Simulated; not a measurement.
AuCIO⁺, that is Au(CO)I with one electron fewer. The state is a doublet with charge 1. Geometry PBE0-D4/def2-SVP; atoms count from 1.

Cartesian coordinates in Å:
```
Au 0.423 0.218 -0.391
C -0.934 -0.482 0.863
O -1.703 -0.879 1.574
I 2.214 1.142 -2.047
```

In the def2 sets Au, I take a core potential; there is no spin–orbit coupling.

**Question.** Estimate the Mulliken populations from the PBE0/def2-TZVP orbitals of the program.

**Answer.** 
```tsv
atom	charge (e)	spin (α − β)	d electrons
Au1	0.43	0.01	9.53
C2	0.11	0.00	–
O3	0.10	0.01	–
I4	0.36	0.98	–
```
Mulliken values depend strongly on the basis.

**Question.** Where does the spin sit?

**Answer.** Summed by element: Au 0.01, C 0.00, O 0.01, I 0.98, of 1 unpaired in all. Largest on single atoms: I4 0.98, Au1 0.01, O3 0.01.

**Question.** And the Mayer bond orders between heavy atoms (over 0.3)?

**Answer.** Au1–C2 0.88 (1.98 Å); Au1–I4 0.79 (2.61 Å); C2–O3 2.54 (1.12 Å).
